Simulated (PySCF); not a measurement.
# `CO/C=C\C(F)(F)F`, C₄H₅F₃O

Geometry:
```tsv
atom	x (Å)	y (Å)	z (Å)
C1	2.227	-0.450	0.095
O2	0.814	-0.464	0.099
C3	0.201	0.705	-0.089
C4	-1.127	0.829	-0.132
C5	-2.036	-0.344	0.015
F6	-1.830	-1.042	1.146
F7	-1.924	-1.232	-0.992
F8	-3.326	0.032	0.037
H9	2.539	-1.463	0.339
H10	2.619	0.243	0.844
H11	2.614	-0.177	-0.892
H12	0.828	1.584	-0.205
H13	-1.603	1.779	-0.282
```

The calculation used PySCF 2.14.0, GIAO PBE/6-311G** magnetisability, rotational g tensor and spin-rotation constants, non-relativistic, gas phase. Geometry: GFN2-xTB.

**Question.** Give the nuclear spin-rotation constants along the inertial axes (H = +C I·J) beside the isotropic shieldings.

**Answer.** Rotational constants 4.5205, 1.1779, 1.1233 GHz. A star marks the isotopologue with that one atom substituted, in its own axes.
| atom | isotope | Caa (kHz) | Cbb (kHz) | Ccc (kHz) | mean (kHz) | σ (ppm) |
| --- | --- | --- | --- | --- | --- | --- |
| F6 | 19F | 7.518 | 1.486 | 1.446 | 3.483 | 226.9 |
| F7 | 19F | 7.397 | 1.567 | 1.467 | 3.477 | 223.4 |
| F8 | 19F | 4.246 | 1.929 | 1.617 | 2.598 | 238.2 |
| H9 | 1H | -0.478 | 0.064 | -0.118 | -0.177 | 27.8 |
| H10 | 1H | -0.384 | -0.071 | -0.020 | -0.159 | 28.2 |
| H11 | 1H | -0.414 | -0.098 | 0.015 | -0.166 | 28.1 |
| H12 | 1H | -0.119 | 0.030 | -0.136 | -0.075 | 25.7 |
| H13 | 1H | -0.363 | 0.078 | -0.149 | -0.145 | 27.2 |
| C1 | 13C* | 0.593 | 0.278 | 0.278 | 0.383 | 124.8 |
| O2 | 17O* | -1.215 | -0.155 | -0.073 | -0.481 | 207.2 |
| C3 | 13C* | 1.597 | 0.552 | 0.257 | 0.802 | 30.8 |
| C4 | 13C* | 1.101 | 0.469 | 0.190 | 0.587 | 84.9 |
| C5 | 13C* | 1.444 | 0.377 | 0.346 | 0.722 | 51.6 |

For the geometry as given, no vibrational averaging.

Time and hardware: the PySCF run behind this (13 atoms in its input) needed 33 s (wall time) on one thread of Arm Neoverse V1, with a peak memory of 0.57 GiB. The host was shared with other jobs, which can slow a run.
